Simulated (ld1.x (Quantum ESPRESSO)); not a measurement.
# niobium: PAW pseudisation with PBE, fully relativistic reference atom.

The input file (ld1.x (Quantum ESPRESSO) 7.5):

```
&input
   title='Nb', zed=41., rel=2, dft='PBE', iswitch=3,
   config='[Kr] 4d5 4f-2 5s0 5p0', rel_dist='average',
   nld=7, rlderiv=4.30, eminld=-2.0, emaxld=5.0, deld=0.02
 /
 &inputp
   pseudotype=3, lpaw=.true., tm=.true., lloc=-1, rcloc=3.35,
   nlcc=.true., new_core_ps=.true., rcore=1.75,
   which_augfun='PSQ', rmatch_augfun=1.45,
   file_pseudopw='Nb.UPF', file_wfcaegen='ae.wfc', file_wfcncgen='nc.wfc', file_beta='beta', file_chi='chi', file_wfcusgen='us.wfc'
 /
8
5S  1  0   0.00   0.00  2.65  3.55  0.0
5S  1  0   0.00   2.85  2.65  3.55  0.0
5P  2  1   0.00   0.00  2.40  3.00  0.0
5P  2  1   0.00   3.35  2.40  3.00  0.0
4D  3  2   5.00   0.00  1.65  2.15  0.0
4D  3  2   0.00   2.05  1.65  2.15  0.0
4F  4  3  -2.00   0.35  2.95  3.95  0.0
4F  4  3  -2.00   2.50  2.95  3.95  0.0
 &test
   configts(1)='4d5 5s0 5p0'
 /
```

Command:

```bash
ld1.x < Nb.in > Nb.out
```

The program printed (shortened: banner, matrices, multipoles, cross overlaps and the repeated all-electron block are left out):

```
[... start of the log left out ...]
     Speed at rcutus      0.273 a.u.,  v/c =  0.001995,  (v/c)^2 =  0.00000398

     Wfc 5P LC norm =  0.99999087 SC norm =  0.00000760 missing  0.00000153
     Speed at rcutus      0.259 a.u.,  v/c =  0.001891,  (v/c)^2 =  0.00000358

     Wfc 4D LC norm =  0.99992172 SC norm =  0.00007828 missing  0.00000000
     Speed at rcutus      0.703 a.u.,  v/c =  0.005131,  (v/c)^2 =  0.00002633

     Wfc 4D LC norm =  0.99992417 SC norm =  0.00007519 missing  0.00000064
     Speed at rcutus      0.704 a.u.,  v/c =  0.005134,  (v/c)^2 =  0.00002636
      Wfc-us  5S rcutus= 3.530  Estimated cut-off energy=     3.69 Ry
      Wfc-us  5S rcutus= 3.530  Estimated cut-off energy=     9.98 Ry
      Wfc-us  5P rcutus= 2.964  Estimated cut-off energy=     7.92 Ry
      Wfc-us  5P rcutus= 2.964  Estimated cut-off energy=     7.86 Ry
      Wfc-us  5P rcutus= 2.964  Estimated cut-off energy=    15.24 Ry
      Wfc-us  5P rcutus= 2.964  Estimated cut-off energy=    14.90 Ry
      Wfc-us  4D rcutus= 2.141  Estimated cut-off energy=    24.80 Ry
      Wfc-us  4D rcutus= 2.141  Estimated cut-off energy=    24.77 Ry
      Wfc-us  4D rcutus= 2.141  Estimated cut-off energy=    42.94 Ry
      Wfc-us  4D rcutus= 2.141  Estimated cut-off energy=    42.68 Ry
      Wfc-us  4F rcutus= 3.902  Estimated cut-off energy=     9.35 Ry
      Wfc-us  4F rcutus= 3.902  Estimated cut-off energy=     9.35 Ry
      Wfc-us  4F rcutus= 3.902  Estimated cut-off energy=     9.00 Ry
      Wfc-us  4F rcutus= 3.902  Estimated cut-off energy=     8.99 Ry

     Required augmentation: PSQ   radius:    1.450000

     Q pseudized with Bessel functions
     Expected ecutrho=     239.7701 due to l1=  3   l2=  3

 %%%%%%%%%%%%%%%%%%%%%%%%%%%%%%%%%%%%%%%%%%%%%%%%%%%%%%%%%%%%%%%%%%%%%%%%%%%%%%
     Error in routine new_paw_hamiltonian (1):
     negative rho
 %%%%%%%%%%%%%%%%%%%%%%%%%%%%%%%%%%%%%%%%%%%%%%%%%%%%%%%%%%%%%%%%%%%%%%%%%%%%%%

     stopping ...
```

The run stopped because the spherical valence density built from the smooth waves and the augmentation charge turned negative at some radius.

The run took about 0.74 s on one core of a shared server CPU.
